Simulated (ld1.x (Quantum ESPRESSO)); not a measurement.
**Po (Z = 84): PAW pseudisation with PBEsol, scalar-relativistic reference atom.**

| Property | Result |
| --- | --- |
| Element | polonium (Po) |
| Generator | ld1.x (Quantum ESPRESSO) 7.5 |
| Type | PAW |
| Functional | PBEsol |
| Relativity | scalar-relativistic |
| Frozen core | [Kr] 4d10 4f14 5s2 |
| Valence charge | 22 |
| Reference configuration | 5p6 5d10 6s1.5 6p4.5 |
| Partial waves | 6s (bound): rcut 1.20, rcutus 1.60 bohr; 6s channel at -0.6 Ry: rcut 1.20, rcutus 1.60 bohr; 5p (bound): rcut 1.55, rcutus 1.85 bohr; 6p (bound): rcut 1.55, rcutus 1.85 bohr; 5d (bound): rcut 1.40, rcutus 1.95 bohr; 5d channel at -1.85 Ry: rcut 1.40, rcutus 1.95 bohr |
| Local potential | all-electron potential smoothed inside 1.75 bohr (lloc = -1) |
| Core correction | a·sin(br)/r model core, default radius (ld1.x builds one for every PAW set, though the input has nlcc=.false.) |
| Augmentation charge | PSQ, inside the norm-conserving radii |

Question: Does this generation succeed?

Answer: No. ld1.x (Quantum ESPRESSO) 7.5 stopped with "new_paw_hamiltonian: negative rho": the pseudo-density turned negative during the self-consistent test, most likely because a state had been found with a wrong node count and its wave set to zero before. Before that it printed "Warning: n=1, l=0 expected 0 nodes, found 1".

Timing: the run behind this lasted 1.5 s of wall time on one thread (processor not recorded).
